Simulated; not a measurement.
Polarisabilities and homonuclear dispersion coefficients (atomic units). All-electron calculation, scalar-relativistic Kohn-Sham, LDA (Slater exchange, VWN5 correlation), spin-polarised, spherical densities, finite nucleus; open shells are filled with parallel spins first (spin-orbit coupling, left out, can overturn this in heavy ions); Fermi nuclear charge, rms radius of each element as measured or else 0.836 A^(1/3) + 0.57 fm. Program: a radial shooting solver on a logarithmic mesh with Libxc functionals. Response by self-consistent Sternheimer equations with the Hartree and adiabatic LDA kernel, the relativistic mass of each level held fixed and spin-orbit coupling left out. For heavy and open-shell atoms this level of theory can miss by tens of per cent. "Uncoupled" leaves out the induced potential. Quadrupole and octupole values are given only where no p, d or f shell is open.

species	configuration	alpha1 (bohr^3)	alpha1, uncoupled	alpha2 (bohr^5)	alpha3 (bohr^7)	C6	C8	recommended alpha1
P+	[Ne] 3s2 3p2	14.34	23.22	-	-	73.65	-	-
Sr+	[Kr] 5s1	80.97	103.1	1612	14980	666.7	52520	-
H	1s1	6.061	5.905	26.87	297.1	9.822	242.7	4.50711 +/- 3e-05
Pd+	[Kr] 4d9	12.31	19.30	-	-	75.81	-	-
Cr3+	[Ar] 3d3	2.209	2.852	-	-	5.608	-	-
Cm	[Rn] 5f7 6d1 7s2	127.2	245.0	-	-	1907	-	144 +/- 25
P	[Ne] 3s2 3p3	27.93	41.89	-	-	208.0	-	25 +/- 1

Recommended values: Schwerdtfeger and Nagle, table of static dipole polarisabilities (2023 update), measured or computed.

Time and hardware: 7 timed runs behind this took 0.09 to 2.7 s of wall time each (median 0.67 s), on one thread (processor not recorded).
